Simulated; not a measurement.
`BNB(C)N` + `CN[SiH3]` → `BN(C)[SiH3]` + `CB(N)N`  (ligand exchange at a B–N bond)

Computed with an electronic-structure code on PBE0-D4/def2-TZVP structures; ΔE is electronic, products minus reactants. CCSD(T)/CBS adds triple-zeta CCSD(T) − MP2 to the extrapolated MP2 energy (def2 sets, frozen cores). DFT in def2-TZVPP. Each species was taken in one conformer, which may not be the lowest.

Problem. Is it downhill or uphill in electronic energy at CCSD(T)/CBS, and by how much? (Best estimate.)

Solution. The calculation gave: Downhill: ΔE = -0.17 eV.

Problem. What do these levels give: revPBE, BHLYP, HF/def2-SVP, CCSD(T)/def2-TZVPP, HF/def2-QZVPP, SCS-MP2/def2-QZVPP? (Best estimate.)

Solution. The calculation gave: revPBE -0.13, BHLYP -0.11, HF/def2-SVP -0.04, CCSD(T)/def2-TZVPP -0.17, HF/def2-QZVPP -0.07, SCS-MP2/def2-QZVPP -0.17 eV.

Problem. What do rigid-rotor, harmonic-oscillator terms from PBE0-D4/def2-TZVP frequencies (298.15 K, 1 bar) make of the CCSD(T)/CBS value? (Estimate.)

Solution. The program gave: ΔZPE = -0.01 eV, ΔH = -0.18 eV, ΔS = 2 J/(mol·K), ΔG = -0.18 eV.

Largest T1 diagnostic among the species: 0.012.

Leaving LDA and LC-ωPBE aside and taking each functional with its dispersion term where it has one, the values, not all of them listed here, spread over 0.05 eV, from PBE-D4 to B97M-V. LDA lies −0.04 eV from PBE without D4. At CCSD(T), def2-SVP lies +0.04 eV from the extrapolated value and def2-TZVPP +0.00 eV. In def2-TZVPP, CCSD(T) changes the Hartree–Fock value by −0.09 eV (the triples alone add −0.01 eV) and MP2 changes it by −0.11 eV.

Wall-clock times of runs on species here (10 to 13 atoms): LC-wPBE/def2-TZVPP single point, 3.6 s on 4 threads; CCSD(T)/def2-SVP single point (4 runs), 3.6 to 7 s each on 2 to 4 threads; MP2/def2-QZVPP single point (4 runs), 22 to 41 s each on 2 to 4 threads; PBE0-D4/def2-TZVP vibrational analysis (4 runs), 2.3 to 3.8 min each on 2 to 4 threads. They ran on AMD EPYC 7R13 or Arm Neoverse V1 (where recorded). Some hosts were shared, so the times are rough. The program was a development build.
